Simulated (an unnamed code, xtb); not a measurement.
Isomers of C2H9BGaN in order of energy

3 gas-phase structures of C2H9BGaN, from a drawn sample of its isomers (lower ones may exist). Each was relaxed with GFN2-xTB; where two conformers were screened, the lower at r2SCAN-D4/def2-SVP is listed:

A. `B[CH2][Ga]([CH3])[NH2]`, a singlet
B. `B[CH2][GaH][CH2]N`, a singlet
C. a singlet given by its coordinates

C (Å):

```xyz
14

C    -1.4446   -1.7491    1.1752
C     0.1904   -0.1511   -1.6143
B    -0.6498   -3.0028    0.9734
Ga   -1.3996   -0.4043   -0.3929
N    -0.7799   -0.4534    1.6291
H    -1.2098   -4.0065    0.7416
H     0.5272   -2.9704    0.9853
H    -2.4719   -1.7819    1.5425
H    -1.1461   -0.1612    2.5336
H     0.2122   -0.6491    1.7576
H    -2.6699    0.5127   -0.3430
H     1.0103   -0.7820   -1.2583
H     0.5322    0.8863   -1.6305
H    -0.0346   -0.4406   -2.6433
```

Close contacts (Å): C1–B3 1.50, C1–Ga4 2.07, C1–N5 1.53, C2–Ga4 2.02, Ga4–N5 2.12, C1–H8 1.09, C2–H12 1.09, C2–H13 1.09, C2–H14 1.09, B3–H6 1.17, B3–H7 1.18, Ga4–H11 1.57, N5–H9 1.02, N5–H10 1.02.

Problem. Which do you expect lowest at r2SCAN-D4/def2-SVP, and how would the others follow?

Solution. Calculated order at r2SCAN-D4/def2-SVP: A (0.0), C (88.7), B (148.6) kJ/mol.

Energies above the lowest of each column, in kJ/mol; the last columns are at B3LYP/def2-SVP geometries:

```csv
structure,GFN2-xTB,HF/STO-3G,r2SCAN-D4/def2-SVP,B3LYP/def2-SVP,CCSD(T)/def2-SVP + ΔMP2/def2-TZVPP
A,0.0,0.0,0.0,0.0,0.0
C,64.3,77.6,88.7,79.9,88.2
B,98.2,245.8,148.6,138.7,162.4
```

Every level run on A puts it lowest or level with the lowest. Some further structures that were screened fall inside this span and aren't listed. Flexible structures stand in one conformer each, not always the lowest. ΔMP2 is the change of the MP2 energy from the smaller to the larger basis.

Programs: unnamed code, xtb 6.7.1.

Wall-clock times with 14 atoms in the input: unnamed code (15 runs), 0.52 to 84 s each. They ran on 2 threads of Intel Xeon Platinum 8259CL (Skylake/Cascade Lake). Each time covers all that its run computed. The hosts were shared, and the unnamed code was a development build.
